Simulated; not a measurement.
Results of a calculation; reference values are marked as such.
Ra67+, 21 electrons, occupied as [Ar] 3d3. Code: a radial shooting solver on a logarithmic mesh with Libxc functionals. Model: scalar-relativistic Kohn-Sham, BLYP, spin-polarised, spherical densities, finite nucleus; open shells are filled with parallel spins first (spin-orbit coupling, left out, can overturn this in heavy ions); Fermi nuclear charge, rms radius 5.7211 fm.

Normalised radial functions P(r) = r R(r), r in bohr:

r,3p up,3p down,3d down
0.0006419,0.0092,0.0092,0.0000
0.0008095,0.0135,0.0134,0.0001
0.001021,0.0196,0.0195,0.0001
0.001287,0.0285,0.0284,0.0002
0.001637,0.0419,0.0418,0.0004
0.002064,0.0608,0.0606,0.0006
0.002603,0.0880,0.0878,0.0012
0.003283,0.1270,0.1267,0.0022
0.004173,0.1846,0.1842,0.0042
0.005263,0.2630,0.2625,0.0077
0.006637,0.3711,0.3702,0.0141
0.00837,0.5161,0.5150,0.0258
0.01056,0.7043,0.7027,0.0466
0.01342,0.9452,0.9431,0.0850
0.01692,1.2118,1.2090,0.1494
0.02134,1.4800,1.4766,0.2567
0.02691,1.6889,1.6848,0.4288
0.03421,1.7406,1.7360,0.7013
0.04315,1.5095,1.5050,1.0762
0.05441,0.9011,0.8974,1.5578
0.06862,-0.0906,-0.0925,2.0959
0.08724,-1.3375,-1.3365,2.5882
0.11,-2.3829,-2.3798,2.8277
0.1387,-2.8495,-2.8474,2.6804
0.175,-2.5454,-2.5465,2.1265
0.2224,-1.6669,-1.6706,1.3225
0.2805,-0.7910,-0.7947,0.6271
0.3538,-0.2526,-0.2546,0.2082
0.4461,-0.0500,-0.0506,0.0445
0.5672,-0.0050,-0.0051,0.0050
0.7153,-0.0002,-0.0002,0.0003
0.902,0.0000,0.0000,0.0000

3p up: eigenvalue -8415.9 eV, 1 radial node at r = 0.0674 bohr, <r> = 0.151 bohr, 90 % of the charge inside 0.225 bohr. 3p down: eigenvalue -8392.8 eV, 1 radial node at r = 0.0673 bohr, <r> = 0.152 bohr, 90 % of the charge inside 0.225 bohr. 3d down (empty): eigenvalue -7709.2 eV, 0 radial nodes, <r> = 0.135 bohr, 90 % of the charge inside 0.207 bohr.

Time and hardware: the run behind this needed 0.15 s (wall time) on one thread (processor not recorded).
